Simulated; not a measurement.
Consider the redistribution: `C[N](C)[Ga]([OH])[Cl]` + `BC` → `[OH][GaH][Cl]` + `CBN(C)C`.

Computed with an electronic-structure code on PBE0-D4/def2-TZVP structures; ΔE is electronic, products minus reactants. CBS: MP2 limit from def2 TZ/QZ plus the TZ coupled-cluster correction, frozen cores. This one scheme is used for every species. Functionals use def2-TZVPP. For Ga outer-core shells are correlated without core-valence functions, which leaves a few kJ/mol of doubt a bond. Scalar relativity is left out up to krypton. One conformer a species, not always the lowest.

Q: Is it downhill or uphill in electronic energy at CCSD(T)/CBS, and by how much? (Estimate.)

A: the program gave: Downhill: ΔE = -27.3 kcal/mol.

Q: What do these levels give: PBE-D4, r2SCAN-D4, PBE0, MP2/def2-TZVPP, SCS-MP2/def2-QZVPP, HF/CBS(def2)? (An estimate is asked.)

A: The calculation gave: PBE-D4 -30.7, r2SCAN-D4 -29.4, PBE0 -30.3, MP2/def2-TZVPP -26.7, SCS-MP2/def2-QZVPP -26.2, HF/CBS(def2) -25.8 kcal/mol.

Largest T1 diagnostic among the species: 0.013.

In def2-TZVPP, CCSD(T) changes the Hartree–Fock value by −1.7 kcal/mol (the triples alone add −0.4 kcal/mol) and MP2 changes it by −1.0 kcal/mol. The D4 term adds +0.9 kcal/mol with B3LYP and +0.5 kcal/mol with PBE0; it sums over pairs of atoms, weighted by their polarisabilities, and B3LYP, whose exchange is more repulsive, gets the larger term. From PBE to PBE0 (25 % exact exchange), in def2-TZVPP and without D4, ΔE moves by +0.9 kcal/mol.

B3LYP here is the variant with VWN-RPA as its local correlation; programs differ in this.

Wall-clock times of runs on species here (5 to 15 atoms): PBE0-D4/def2-TZVPP single point (4 runs), 1.3 to 5.5 s each on 2 threads, plus one NVIDIA H100 GPU for one of the runs; PBE0-D4/def2-TZVP vibrational analysis (3 runs), 38 s to 2.1 min each on 2 threads, plus one NVIDIA H100 GPU for one of the runs. The processor was AMD EPYC 7R13 (where recorded). Some hosts and some GPUs were shared with other jobs. The program was a development build.
